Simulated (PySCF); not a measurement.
W(py)(CO)5, C₁₀H₅NO₅W (singlet state).
Cartesian coordinates in Å at the PBE0-D3(BJ)/def2-SVP level; atoms count from 1:
```xyz
22
C10H5NO5W angstrom
W     -0.016    0.004   -1.695
N     -0.003   -0.005    0.603
C      0.774   -0.858    1.288
C      0.812   -0.897    2.676
C      0.013   -0.015    3.398
C     -0.794    0.872    2.691
C     -0.773    0.844    1.303
H      1.388   -1.536    0.692
H      1.465   -1.614    3.175
H      0.019   -0.018    4.490
H     -1.442    1.586    3.203
H     -1.394    1.526    0.719
C     -0.026    0.010   -3.694
O     -0.032    0.015   -4.846
C      2.043    0.020   -1.726
O      3.189    0.027   -1.770
C     -2.075   -0.010   -1.712
O     -3.221   -0.012   -1.749
C     -0.030    2.062   -1.724
O     -0.050    3.208   -1.769
C     -0.010   -2.055   -1.731
O     -0.002   -3.201   -1.777
```

The closed-shell ground state was solved at several levels (PySCF, density fitting, gas phase). Atoms past krypton carry effective core potentials; spin–orbit coupling is left out.

```tsv
level	basis functions	HOMO (eV)	LUMO (eV)	gap (eV)	dipole (D)
CAM-B3LYP/def2-SVPD	410	-7.08	-1.15	5.93	8.26
KT2/pcSseg-1 (def2-TZVP on W)	337	-5.39	-2.97	2.42	7.60
```

(1) What might PBE0/pcSseg-1 (def2-TZVP on W) (337 basis functions) give for the same quantities?

(2) Over all these levels, which gives the widest orbital gap and which the narrowest?

(3) How far do the dipole and the HOMO energy spread over the levels?

Answers

(1) HOMO -6.06 eV, LUMO -2.17 eV, gap 3.89 eV, dipole 7.98 D.

(2) CAM-B3LYP/def2-SVPD (range-separated hybrid) has the widest, 5.93 eV, and KT2/pcSseg-1 (def2-TZVP on W) (GGA) the narrowest, 2.42 eV. Functional and basis both differ between the two, so the spread mixes both effects.

(3) The dipole runs from 7.60 to 8.26 D (mean 7.95 D) and the HOMO from -7.08 to -5.39 eV.

Wall time of the runs with 22 atoms in the input: KT2/pcSseg-1 W:def2-TZVP NMR shielding, 71 s; PBE0/pcSseg-1 W:def2-TZVP NMR shielding, 87 s; TDDFT CAM-B3LYP/def2-SVPD, 2.9 min. They ran on 2 threads of Intel Xeon 6975P-C. This isn't a like-for-like benchmark. The hosts were shared with other jobs.
